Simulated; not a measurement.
The niobium ion Nb+, configuration [Ar] 3d10 4s1 4p6 4d5 (not the ground configuration). Method: scalar-relativistic Kohn-Sham, LDA (Slater exchange, Perdew-Zunger correlation), spin-unpolarised, spherical densities, point nucleus; computed with a radial shooting solver on a logarithmic mesh with Libxc functionals.

Unscreened Slater integrals over Kohn-Sham orbitals (hartree).

integral,value
"F0(4d,4d)",0.46659
"F2(4d,4d)",0.22751
"F4(4d,4d)",0.14636
"F0(4d,4p)",0.55152
"F2(4d,4p)",0.25627
"G1(4d,4p)",0.31184
"G3(4d,4p)",0.18820
"F0(4d,4s)",0.56950
"G2(4d,4s)",0.21602
"F0(4d,3d)",0.64612
"F2(4d,3d)",0.10351
"F4(4d,3d)",0.043189
"G0(4d,3d)",0.032804
"G2(4d,3d)",0.036393
"G4(4d,3d)",0.027249
"F0(4p,4p)",0.70048
"F2(4p,4p)",0.36664
"F0(4p,4s)",0.73796
"G1(4p,4s)",0.49792
"F0(4p,3d)",0.91088
"F2(4p,3d)",0.20825
"G1(4p,3d)",0.067248
"G3(4p,3d)",0.064668
"F0(4s,4s)",0.78284
"F0(4s,3d)",0.99911
"G2(4s,3d)",0.082973
"F0(3d,3d)",2.1057
"F2(3d,3d)",1.0334
"F4(3d,3d)",0.65562

Derived for the open shells (J is the average intra-shell exchange parameter used in DFT+U). 4d: Racah B = F2/49 - 5 F4/441 = 0.002984 hartree, C = 35 F4/441 = 0.01162 hartree, C/B = 3.89, F4/F2 = 0.643, J = (F2 + F4)/14 = 0.02670 hartree.

Cost: the run behind this took 0.11 s on one thread (processor not recorded).
